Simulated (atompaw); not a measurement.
Pseudopotential generation for iodine (I): PAW (atompaw), PBEsol, scalar-relativistic.

```
Element                 : iodine
Generator               : atompaw 4.2.0.5
Type                    : PAW
Functional              : PBEsol
Relativity              : scalar-relativistic
Frozen core             : [Kr] 4d10
Valence charge          : 7
Reference configuration : 5s2 5p5
Partial waves           : 5s (bound): rc 2.05 bohr; 5s channel at 0.1 Ry: rc 2.05 bohr; 5p (bound): rc 2.00 bohr; 5p channel at -0.15 Ry: rc 2.00 bohr
Local potential         : bessel scheme, radius 1.70 bohr
Core correction         : smooth core density matched at 1.15 bohr
Augmentation charge     : sinc compensation charge, radius 2.00 bohr; PAW radius 2.05 bohr; waves and projectors: custom rrkj gramschmidtortho
```

All-electron outer shells of the reference configuration (PBEsol, scalar-relativistic, ld1.x):

| shell | level (eV) | outermost node (bohr) | outermost maximum (bohr) |
| --- | --- | --- | --- |
| 4p | -127.38 | 0.37 | 0.72 |
| 4d | -50.21 | 0.35 | 0.78 |
| 5s | -17.45 | 0.88 | 1.70 |
| 5p | -7.10 | 0.96 | 2.02 |

Problem. Does the generator finish with these settings?

Solution. Yes, a potential is produced.

Problem. Estimate the cutoffs (Ry, on a coarse ladder) from which the occupation-weighted sum of valence levels, in a spherical-Bessel basis at the reference potential, stays within 10 and 1 mRy of its value at 400 Ry.

Solution. 8 Ry and 21 Ry.

Problem. What does a ghost test show?

Solution. No extra level below or beside the all-electron valence levels (s, p, d, f tested).

Problem. Is the overlap operator S = 1 + Σ q|β⟩⟨β| positive definite (Bessel basis up to 400 Ry)?

Solution. Yes: its lowest eigenvalue is 0.35 (s channel).

Problem. Which valence shell sets the plane-wave cutoff?

Solution. 5p: its level needs 8 Ry to come within 1 mRy, against 6 Ry for 5s.

The atompaw run behind this took 3.5 s on one thread (processor not recorded).
